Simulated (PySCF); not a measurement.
Geometry:
```csv
atom,x (Å),y (Å),z (Å)
Ga1,0.000,-0.018,-0.002
N2,-0.036,-0.025,2.321
C3,-0.063,-1.172,2.997
C4,-0.031,-1.219,4.388
C5,0.032,-0.020,5.093
C6,0.056,1.177,4.381
C7,0.018,1.125,2.991
H8,-0.119,-2.082,2.390
H9,-0.056,-2.181,4.904
H10,0.059,-0.018,6.186
H11,0.101,2.141,4.893
H12,0.027,2.034,2.379
N13,0.018,-0.048,-2.323
C14,-1.046,-0.486,-2.993
C15,-1.118,-0.455,-4.383
C16,-0.032,0.052,-5.093
C17,1.080,0.506,-4.388
C18,1.059,0.435,-2.997
H19,-1.866,-0.879,-2.383
H20,-2.010,-0.823,-4.894
H21,-0.052,0.092,-6.185
H22,1.954,0.909,-4.904
H23,1.905,0.771,-2.389
H24,1.591,-0.012,-0.005
H25,-0.769,1.376,0.003
H26,-0.817,-1.386,-0.004
```

Geometry: PBE0-D3(BJ)/def2-SVP; GIAO shifts from PySCF 2.14, gas phase, non-relativistic, averaged over equivalent atoms.

At PBE/pcSseg-1 (pcSseg-2 on Ga) (332 basis functions):
| atoms | δ (ppm) |
| --- | --- |
| Ga1 | 230.9 |
| N2/N13 | 335.2 |
| C3/C7/C14/C18 | 150.7 |
| C5/C16 | 138.7 |
| C4/C6/C15/C17 | 127.2 |
| H8/H12/H19/H23 | 8.90 |
| H10/H21 | 7.59 |
| H9/H11/H20/H22 | 7.22 |
| H24/H25/H26 | 4.98 |

Chemical shifts δ = σref − σ; 71Ga (σref 1747.17) against [Ga(H2O)6]3+; NH3 for 15N (σref 265.06); TMS for 13C (σref 180.03), 1H (σref 31.20), all at this level.

**Question.** Estimate the result of repeating the calculation with B3LYP/pcSseg-1 (pcSseg-2 on Ga).

**Answer.** 
| atoms | δ at B3LYP/pcSseg-1 (pcSseg-2 on Ga) | change |
| --- | --- | --- |
| Ga1 | 241.3 | +10.4 |
| N2/N13 | 342.6 | +7.4 |
| C3/C7/C14/C18 | 154.4 | +3.7 |
| C5/C16 | 142.7 | +4.0 |
| C4/C6/C15/C17 | 129.2 | +2.0 |
| H8/H12/H19/H23 | 8.89 | -0.01 |
| H10/H21 | 7.63 | +0.04 |
| H9/H11/H20/H22 | 7.22 | +0.00 |
| H24/H25/H26 | 4.76 | -0.22 |

Chemical shifts δ = σref − σ; 71Ga (1798.95 ppm) against [Ga(H2O)6]3+; 15N (263.54 ppm) vs NH3; TMS for 13C (179.24 ppm) and 1H (31.38 ppm), all at this level.

The largest change is at Ga1 (Ga bonded to 2 N, 3 H). Cost: 332 basis functions. The order of the carbon signals is the same at both levels.

Relativistic effects, spin–orbit coupling among them, are left out; they matter for Ga and for the light atoms bonded to it. Experimental scales use liquid or dissolved standards, which lie at an offset from isolated NH3 (liquid NH3: subtract about 20 ppm). Unscaled 15N shifts of sp2 nitrogen come out 20 to 40 ppm too high even then.

Wall-clock times with 26 atoms in the input: B3LYP/pcSseg-1 Ga:pcSseg-2 NMR shielding, 76 s; PBE/pcSseg-1 Ga:pcSseg-2 NMR shielding, 80 s. They ran on 2 threads of Intel Xeon Platinum 8488C. This isn't a like-for-like benchmark. The hosts were shared with other jobs.
